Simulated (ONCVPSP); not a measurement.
## Building the ONCV potential for thorium (PBEsol, fully relativistic).

thorium, optimised norm-conserving Vanderbilt (ONCV), made with ONCVPSP 4.0.1 (PBEsol, fully relativistic). Core [Xe] 4f14 5d10, reference 6s2 6p6 6d2 7s2. Waves: 6s+7s: rc 2.85 bohr, ncon 4, nbas 7, qcut 4 1/bohr, 2 projectors; 6p: rc 2.80 bohr, ncon 4, nbas 7, qcut 5 1/bohr, 1 projector; 6d: rc 3.90 bohr, ncon 3, nbas 8, qcut 4.4 1/bohr, 1 projector; f scattering state at 0.43 Ha: rc 3.90 bohr, ncon 4, nbas 8, qcut 3.1 1/bohr, 2 projectors, debl 0.9 Ha. Local part: polynomial inside 2.65 bohr (lpopt 5, dvloc0 0 Ha). Core correction: Teter function, fcfact 3.5, rcfact 1.6.

Open shells are filled in proportion to 2j + 1.

In the f channel the program set the typed energies aside and used -0.126, 0.774 Ha (j = l + 1/2; the other j can differ).

Poles of the logarithmic derivatives, all-electron (AE) and pseudo (PS). s: poles at -1.6, 1.6 (AE) and -1.6, 0.5, 2.4 (PS) Ha. p3/2: poles at -0.5, 2.9 (AE) and -0.5, 2.3 (PS) Ha. p1/2: poles at -0.9, 2.4 (AE) and -0.7, 4.9 (PS) Ha. d5/2: poles at 0.1, 1.6, 4.1 (AE) and 0.1, 1.5, 3.3 (PS) Ha. d3/2: poles at 0.0, 1.6, 4.0 (AE) and 0.0, 1.5, 3.4 (PS) Ha. f7/2: poles at -0.1, 1.0, 2.9 (AE) and -0.1, 1.1, 4.1 (PS) Ha. f5/2: poles at -0.1, 1.0, 2.8 (AE) and -0.1, 1.0, 4.1 (PS) Ha. Test radii: s 2.89, p3/2 2.83, p1/2 2.83, d5/2 3.96, d3/2 3.96, f7/2 3.96, f5/2 3.96 bohr.

* Cutoffs needed: 7.2 Ha and 9.3 Ha (the cutoffs (Ha) at which the residual kinetic energy of the hardest occupied pseudo-wave falls to 1 and 0.1 mHa per electron) The cutoffs count occupied waves only; projector 2 of the f channel, the hardest unoccupied one, needs 22 Ha at the loose tolerance.
* Ghost test: no bound ghost flagged; GHOST(+) flagged for s at 13.8 eV
* Configuration tests: 4 of 4 tests not solved or not reliable
* rms error of d²Exc/dni dnj: 6.95 mHa without and 1.87 mHa with the model core

Timing: the ONCVPSP run behind this took 10 s of wall time on one thread (processor not recorded).
